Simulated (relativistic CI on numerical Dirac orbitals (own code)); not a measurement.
# Forbidden lines of Lr¹⁶⁺

Method of calculation: Dirac-Coulomb-Breit CI, separate exchange-only KLI orbitals for each configuration, a model potential for QED, unscaled Slater integrals (own radial code, finite nucleus).

CI space (outside the closed core [Xe] 4f14 5d10): 5f⁷6s², 5f⁶6s²6p, 5f⁷6s6p, 5f⁸6s, 5f⁶6s²7s. Double excitations out of closed p, d and f shells are left out; levels of such configurations are missing from the list, as are those of other unlisted configurations, and high levels can miss mixing partners.

```tsv
λ vac (nm)	Lower	Upper	Type	A (s⁻¹)	log gf
171.75	5f⁶6s²6p ⁶F°1/2 [1]	5f⁶6s²6p ⁶F°3/2 [21]	M1	2.35e+02	-6.38
191.88	5f⁶6s²6p ⁸G°3/2 [3]	5f⁶6s²6p ⁴G°5/2 [28]	M1	5.14e+01	-6.77
202.94	5f⁶6s²6p ⁶D°1/2 [2]	5f⁶6s²6p ⁶D°1/2 [22]	M1	3.78e+02	-6.33
204.90	5f⁶6s²6p ⁶D°1/2 [2]	5f⁶6s²6p ⁶F°3/2 [21]	M1	3.65e+02	-6.04
207.39	5f⁶6s²6p ⁸G°3/2 [3]	5f⁶6s²6p ⁶F°5/2 [25]	M1	1.58e+02	-6.21
222.57	5f⁶6s²6p ⁸G°5/2 [4]	5f⁶6s²6p ⁶H°7/2 [29]	M1	3.72e+01	-6.66
239.05	5f⁶6s²6p ⁶D°3/2 [5]	5f⁶6s²6p ⁴G°5/2 [28]	M1	2.78e+02	-5.84
248.93	5f⁶6s²6p ⁸G°3/2 [3]	5f⁶6s²6p ⁴G°5/2 [18]	M1	4.62e+02	-5.59
284.26	5f⁶6s²6p ⁸G°5/2 [4]	5f⁶6s²6p ⁶F°3/2 [21]	M1	5.05e+01	-6.61
291.43	5f⁶6s²6p ⁸G°5/2 [4]	5f⁶6s²6p ⁴H°7/2 [20]	M1	2.87e+02	-5.53
295.82	5f⁶6s²6p ⁶D°3/2 [5]	5f⁶6s²6p ⁶D°1/2 [22]	M1	1.21e+03	-5.50
299.85	5f⁶6s²6p ⁸G°7/2 [6]	5f⁶6s²6p ⁶F°5/2 [25]	M1	1.96e+02	-5.80
299.99	5f⁶6s²6p ⁶D°3/2 [5]	5f⁶6s²6p ⁶F°3/2 [21]	M1	6.66e+01	-6.44
305.36	5f⁶6s²6p ⁶G°11/2 [9]	5f⁶6s²6p ⁶I°13/2 [33]	M1	1.06e+02	-5.68
315.12	5f⁶6s²6p ⁸G°5/2 [4]	5f⁶6s²6p ⁴G°5/2 [18]	M1	9.30e+01	-6.08
325.77	5f⁶6s²6p ⁸G°7/2 [6]	5f⁶6s²6p ⁴I°9/2 [23]	M1	1.60e+02	-5.59
327.69	5f⁶6s²6p ⁶G°11/2 [9]	5f⁶6s²6p ⁴K°13/2 [31]	M1	1.32e+02	-5.52
334.28	5f⁶6s²6p ⁶D°5/2 [8]	5f⁶6s²6p ⁶H°7/2 [29]	M1	5.84e+01	-6.11
336.03	5f⁶6s²6p ⁴H°13/2 [11]	5f⁶6s²6p ⁴K°13/2 [31]	M1	8.82e+01	-5.68
336.81	5f⁶6s²6p ⁶D°1/2 [2]	5f⁶6s²6p ⁸G°1/2 [10]	M1	5.30e+02	-5.74
336.85	5f⁶6s²6p ⁶G°11/2 [9]	5f⁶6s²6p ⁶H°9/2 [30]	M1	9.88e+01	-5.77
348.88	5f⁶6s²6p ⁶D°5/2 [8]	5f⁶6s²6p ⁴G°5/2 [28]	M1	1.41e+02	-5.81
352.26	5f⁶6s²6p ⁸G°5/2 [4]	5f⁶6s²6p ⁶F°3/2 [15]	M1	4.11e+02	-5.51
355.67	5f⁶6s²6p ⁸G°9/2 [7]	5f⁶6s²6p ⁴K°11/2 [26]	M1	7.59e+01	-5.76
358.63	5f⁶6s²6p ⁸G°7/2 [6]	5f⁶6s²6p ⁴H°7/2 [20]	M1	1.38e+02	-5.67
396.04	5f⁶6s²6p ⁸G°9/2 [7]	5f⁶6s²6p ⁴I°9/2 [23]	M1	1.92e+02	-5.35
401.77	5f⁶6s²6p ⁶F°1/2 [1]	5f⁶6s²6p ⁶D°3/2 [5]	M1	2.18e+02	-5.68
408.11	5f⁶6s²6p ⁸G°3/2 [3]	5f⁶6s²6p ⁸G°1/2 [10]	M1	5.34e+02	-5.57
408.50	5f⁶6s²6p ⁶G°11/2 [9]	5f⁶6s²6p ⁴K°11/2 [26]	M1	8.94e+01	-5.57
421.56	5f⁶6s²6p ⁴H°13/2 [11]	5f⁶6s²6p ⁴K°11/2 [26]	M1	7.57e+01	-5.62
426.39	5f⁶6s²6p ⁸G°3/2 [3]	5f⁶6s²6p ⁶D°5/2 [8]	M1	4.87e+01	-6.10
428.29	5f⁶6s²6p ⁴H°13/2 [11]	5f⁶6s²6p ⁶M°15/2 [24]	M1	1.38e+02	-5.22
593.86	5f⁶6s²6p ⁶G°11/2 [9]	5f⁶6s²6p ⁴K°11/2 [19]	M1	1.19e+02	-5.12
606.38	5f⁶6s²6p ⁶M°13/2 [16]	5f⁶6s²6p ⁴K°13/2 [31]	M1	1.29e+02	-5.00
606.40	5f⁶6s²6p ⁸G°7/2 [6]	5f⁶6s²6p ⁶D°7/2 [12]	M1	2.41e+01	-5.97
646.37	5f⁶6s²6p ⁶D°1/2 [2]	5f⁶6s²6p ⁶D°3/2 [5]	M1	1.06e+02	-5.58
684.65	5f⁶6s²6p ⁶F°1/2 [1]	5f⁶6s²6p ⁸G°3/2 [3]	M1	1.39e+02	-5.41
706.89	5f⁶6s²6p ⁶F°11/2 [13]	5f⁶6s²6p ⁴K°11/2 [26]	M1	5.18e+01	-5.33
715.84	5f⁶6s²6p ⁸G°9/2 [7]	5f⁶6s²6p ⁶F°11/2 [13]	M1	2.19e+01	-5.70
753.70	5f⁶6s²6p ⁴H°13/2 [11]	5f⁶6s²6p ⁶M°13/2 [16]	M1	1.26e+02	-4.82
759.37	5f⁶6s²6p ⁶D°3/2 [5]	5f⁶6s²6p ⁶D°5/2 [8]	M1	1.15e+02	-5.22
811.45	5f⁶6s²6p ⁸G°1/2 [10]	5f⁶6s²6p ⁶F°3/2 [15]	M1	8.06e+01	-5.50
991.99	5f⁶6s²6p ⁶M°13/2 [16]	5f⁶6s²6p ⁶M°15/2 [24]	M1	3.03e+01	-5.14
1185.1	5f⁶6s²6p ⁸G°3/2 [3]	5f⁶6s²6p ⁸G°5/2 [4]	M1	5.97e+01	-5.12
1555.4	5f⁶6s²6p ⁸G°5/2 [4]	5f⁶6s²6p ⁸G°7/2 [6]	M1	2.76e+01	-5.10
```

Terms are leading LS components. Brackets give the number of a level in order of energy, since labels repeat. The list gives strong lines, with weight on those to low levels, among the lowest 400 of 6982 levels, so that lines to higher ones, which can be the strongest, are missing. Levels whose partners in the same complex of configurations lie outside the list can be far off, and so can their lines. Rates are taken at the computed energies, electric ones in the length gauge.

At this charge transitions that keep the count of f electrons are usually good to a few per cent. Terms inside the open d or f shell come out 10 to 20 % too wide with unscaled integrals. Levels that differ in their count of f electrons can be misplaced by several ten thousand cm⁻¹, since the correlation energy of f electrons is missing or only estimated; rates across such gaps can be off by orders of magnitude. The computed lowest level isn't the tabulated ground level, which NIST ASD gives as 5f7 °; for such ions that label comes from theory and may be the wrong one.

LS names give the leading component of a level, which can be under half, so a name can repeat, a term be missing and a line seem to break the LS rules.

Timing: the run behind this took 12 s of wall time on one thread of Intel Xeon 6975P-C (Granite Rapids). The host was shared with other jobs.
